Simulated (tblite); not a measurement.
Compound: C7H13BSi.
Bonds: C1–C2, C2–C3 (triple), C3–Si4, Si4–B5, B5–C6, B5–C7, Si4–C8, C8–C9, Si4–C9. Hydrogens: H10, H11, H12 on C1; H13, H14, H15 on C6; H16, H17, H18 on C7; H19, H20 on C8; H21, H22 on C9.

Computed with GFN2-xTB (tblite), gas phase: L-BFGS steps from a force-field or distance-geometry start until the largest atomic force falls under 0.01 eV/Å.

Step 0: E = -663.8439 eV
```
atom  x, y, z in Å  |  force x, y, z in eV/Å
C1      3.9757    0.2163    0.9548   -1.106  -0.812  -1.170
C2      2.5478    0.3707    0.5674    2.125  -0.349   0.695
C3      1.3964    0.4649    0.2597   -0.722   0.270  -0.114
Si4    -0.3689    0.6234   -0.2123    0.797  -2.911  -0.805
B5     -1.3029   -1.0142   -0.7181    0.892  -0.295   2.119
C6     -0.3582   -2.3092   -0.6996    0.626   0.979   0.364
C7     -2.7286   -1.2500   -0.0357    1.176  -0.473  -0.354
C8     -0.7967    2.2157   -1.0451    0.682   1.030  -0.307
C9     -1.2676    2.0721    0.4052   -2.311   2.318   0.653
H10     4.5579    0.7348    0.1804    0.043   0.138   0.599
H11     4.0999    0.5882    1.9694    0.284  -0.048  -0.254
H12     4.2490   -0.8702    0.8537   -0.266   0.919   0.420
H13    -0.8767   -3.2124   -0.9996    0.481  -0.164  -0.152
H14    -0.0462   -2.4205    0.3831   -0.404  -0.002  -1.083
H15     0.6062   -2.1010   -1.2272   -0.862  -0.721   0.173
H16    -2.4925   -1.4997    1.0487   -0.635   0.417  -1.325
H17    -3.1459   -2.1352   -0.5281   -0.625   0.374   0.523
H18    -3.3164   -0.3475   -0.1394   -0.570  -0.374   0.364
H19     0.0582    2.9088   -1.1747   -1.040  -0.294  -0.245
H20    -1.5328    2.1397   -1.8437    0.287   0.614   0.286
H21    -0.8691    2.8180    1.1201   -0.239  -0.642  -0.534
H22    -2.3989    2.0268    0.4794    1.387   0.027   0.145
```

Task: Estimate the geometry and energy of step 1. (The exact step hangs on the optimiser's Hessian estimate; all steps are aligned on step 0, rigid shifts and turns removed.)

Result: E = -664.2037 eV, largest force 3.813 eV/Å
```
atom  x, y, z in Å  |  force x, y, z in eV/Å
C1      3.9599    0.2047    0.9381    0.196  -0.137  -0.072
C2      2.5782    0.3658    0.5773   -3.240   0.100  -0.811
C3      1.3861    0.4688    0.2580    3.664  -0.119   1.050
Si4    -0.3575    0.5818   -0.2238   -0.508   0.150  -0.437
B5     -1.2902   -1.0184   -0.6878    0.638  -0.454   1.562
C6     -0.3492   -2.2952   -0.6943   -0.057   0.074   0.022
C7     -2.7118   -1.2568   -0.0408    0.401   0.068  -0.456
C8     -0.7870    2.2304   -1.0495   -0.212  -0.333   0.830
C9     -1.3006    2.1052    0.4146    0.101   0.202  -1.146
H10     4.5585    0.7367    0.1890    0.095   0.127   0.421
H11     4.1039    0.5875    1.9657    0.211  -0.205  -0.595
H12     4.2452   -0.8571    0.8597   -0.123   0.305   0.285
H13    -0.8699   -3.2148   -1.0018    0.603   0.223  -0.030
H14    -0.0520   -2.4206    0.3677   -0.170  -0.061  -0.527
H15     0.5939   -2.1113   -1.2247   -0.350  -0.509  -0.054
H16    -2.5016   -1.4937    1.0297   -0.480   0.252  -0.802
H17    -3.1548   -2.1298   -0.5206   -0.542   0.203   0.378
H18    -3.3246   -0.3529   -0.1342   -0.252  -0.609   0.312
H19     0.0433    2.9046   -1.1782   -0.338   0.199  -0.279
H20    -1.5287    2.1485   -1.8396    0.269   0.564   0.199
H21    -0.8725    2.8089    1.1125   -0.037  -0.121  -0.024
H22    -2.3791    2.0271    0.4814    0.129   0.085   0.175
```

The energy changes by -0.3598 eV. The first-order estimate −F·Δx gives -0.7548 eV and the mean of the old and new forces, exact on a quadratic surface, -0.3688 eV. The step makes an angle of 0° with the force vector and moves no atom by more than 0.048 Å.

The cost below is that of the whole relaxation. Time: 2.1 s of wall time. Hardware: one thread of an Arm Neoverse N1 (shared host).
